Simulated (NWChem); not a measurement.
# C2H3NO2Si; SMILES C1=N[Si@H](C=O)O1

```xyz
9

O     -0.0138     2.6497    -0.0126
C     -0.1660     1.5676     0.4951
Si     0.0549    -0.0411    -0.5315
N      1.1331    -1.2532     0.1872
C      0.0357    -1.8833     0.4107
O     -1.0969    -1.2685    -0.0404
H     -0.4190     1.4711     1.5864
H      0.0892     0.2437    -1.9855
H     -0.0963    -2.8487     0.9253
```
Atoms are numbered in this order, from 1.

Results from NWChem. Coordinates come from a PBE0/def2-SVP optimisation. Level: PBE0/def2-SVP with SMD (1 M gas to 1 M solution), gas-phase geometry. Reactions with the solvent are ignored.

For solvent water:

* **solvation free energy (kcal/mol)**: -5.7
* **cavity-dispersion-structure term (kcal/mol)**: 4.2
* **dipole in solution (D)**: 1.94

### Question
Estimate the same quantities for solvent toluene.

### Answer
The solvation free energy (kcal/mol) comes out as -3.8, the cavity-dispersion-structure term (kcal/mol) comes out as 0.2 and the dipole in solution (D) is 1.62.
